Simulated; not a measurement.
One start relaxed at several levels (unnamed code in cc-pVDZ; correlated levels with the program's default frozen cores; the program runs unrestricted): H2N (charge +1), multiplicity 3.

```xyz
3

N     -0.0013     0.4041     0.0111
H     -0.8406    -0.2187    -0.0004
H      0.8418    -0.1853    -0.0107
```
Charge +1, spin multiplicity 3.

FCI started from a stationary point reached with frozen-core CCSD(T)/cc-pVDZ. Bonds are judged by distance (1.2 times the sum of covalent radii, 1.32 for bridging hydrogen, 1.5 where pieces are held stiffly; atoms across a flat four-ring of two O, N, S or halogen bridges, and doubly bridged s-block atoms, are not joined).

The multiplicity alone is fixed; the levels may sit in different spatial states.

| level | first stationary point | lowering from it (kcal/mol) | final structure | point group | N–H bonds (Å) | lowest mode (cm⁻¹) | rough cost (core-s, shared machine) |
|---|---|---|---|---|---|---|---|
| HF | minimum | 0.0 | same bonds | C2v | 1.029 | 819 | 3 |
| B3LYP (VWN5) | minimum | 0.0 | same bonds | C2v | 1.047 | 633 | 5 |
| MP2 | minimum | 0.0 | same bonds | C2v | 1.041 | 824 | 3 |
| CCSD(T) | minimum | 0.0 | same bonds | C2v | 1.045 | 765 | 10 |
| FCI | minimum | 0.0 | same bonds | C2v | 1.046 | 764 | 100 (from a pre-relaxed start) |

No other multiplicity that converged ends lower.
HF: At the end point <S²> = 2.02.
B3LYP (VWN5): At the end point <S²> = 2.01.
MP2, CCSD(T): At the end point <S²> of the reference = 2.02.
FCI: Full CI is exact only within this basis and frozen core, and gives the lowest state of the symmetry of its starting determinant.
